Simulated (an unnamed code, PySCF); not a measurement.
fluorine atom (F), doublet. Base run: PySCF with CASSCF(7,5)/6-31G.

PySCF was given this input:
```python
from pyscf import gto, scf, mcscf
import numpy

mol = gto.M(
    atom='''
F     0.00000000    0.00000000    0.00000000
''',
    basis='6-31g',
    spin=1,
    verbose=4,
)

mf = scf.ROHF(mol)
mf.kernel()
mc = mcscf.CASSCF(mf, 5, 7)
mc.fix_spin_(ss=0.75)
mc.kernel()
occ = numpy.linalg.eigvalsh(mc.fcisolver.make_rdm1(mc.ci, mc.ncas, mc.nelecas))[::-1]
ss = mc.fcisolver.spin_square(mc.ci, mc.ncas, mc.nelecas)[0]
print('natural occupations', occ.round(4), ' <S^2>', round(ss, 4))
```

Programs used: unnamed code, PySCF; a row that names a program was run with it.

The base run was repeated with changes; each row names its change, and settings that it needs were set with it.

```
change                                                ΔE vs base (kcal/mol)       natural occupations  <S^2> of the state        outcome
----------------------------------------------------  ---------------------  ------------------------  ------------------  -------------
base                                                                  0.000  2.00 2.00 1.99 1.00 0.01                0.75      converged
orbitals = fixed (CASCI)                                              0.034  2.00 2.00 1.99 1.00 0.01                0.75      converged
code = unnamed; correction = SC-NEVPT2, all electrons                 -40.71                         -                   -      converged
active space = 3 electrons, 3 orbitals                                    …                         …                0.75      converged
fix_spin_ = off                                                       0.000  2.00 2.00 1.99 1.00 0.01                0.75      converged
correction = SC-NEVPT2                                                    …  2.00 2.00 1.99 1.00 0.01                0.75      converged
orbitals = fixed (CASCI); correction = SC-NEVPT2                     -41.32  2.00 2.00 1.99 1.00 0.01                0.75      converged
active space = 9 electrons, 8 orbitals                                    …                         …                0.75      converged
active space = 5 electrons, 4 orbitals                                0.195       2.00 1.99 1.00 0.01                0.75      converged
conv_tol = 1e-5                                                       0.000  2.00 2.00 1.99 1.00 0.01                0.75      converged
solver = newton                                                           -                         -                   -  not converged
```

Problem. Some entries are withheld; supply them.

Solution. 
- active space = 3 electrons, 3 orbitals, ΔE vs base (kcal/mol): 6.64
- active space = 3 electrons, 3 orbitals, natural occupations: 2.00 1.00 0.00
- correction = SC-NEVPT2, ΔE vs base (kcal/mol): -39.34
- active space = 9 electrons, 8 orbitals, ΔE vs base (kcal/mol): -27.72
- active space = 9 electrons, 8 orbitals, natural occupations: 2.00 2.00 1.99 1.99 1.00 0.01 0.01 0.00

Active orbitals are taken around the Fermi level unless the row says otherwise; CASSCF can end in different local minima, and two programs can end on different orbitals. State-averaged rows give the lowest state.

Open shells are given as the SCF converged; they aren't shown to be the lowest states, and a large step between rows can be another state.
